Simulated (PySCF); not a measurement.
**How methods differ on the excitation energy of Po⁺**

Po⁺ [Xe] 4f14 5d10 6s2 6p3 (4S) → Po⁺ [Xe] 4f14 5d10 6s1 6p4 (4P), as a difference of total energies. Calculation: PySCF 2.14, in x2c-TZVPPall (11s7p6d3f, 83 functions); the spin-free X2C one-electron Hamiltonian (Gaussian nucleus). Correlated levels: valence: [Xe] 4f14 5d10 frozen. The calculations carry no spin-orbit coupling.

| method | excitation energy (eV) |
| --- | --- |
| UHF | 11.471 |
| MP2 (valence) | 11.343 |
| SCS-MP2 (valence) | 11.314 |
| CCSD (valence) | 10.702 |
| CCSD(T) (valence) | 10.524 |

How much does correlation contribute at CCSD(T) (valence)?

10.524 − (11.471) = -0.947 eV, measured against UHF.

Spin-orbit coupling is strong in these open shells (close to jj coupling). The scalar numbers leave it out and a first-order estimate fails, so it can dominate the gap to the real levels.

The coupled-cluster amplitudes are large for the upper state (T1 above 0.03 or a double amplitude above 0.15), so a single reference is strained.
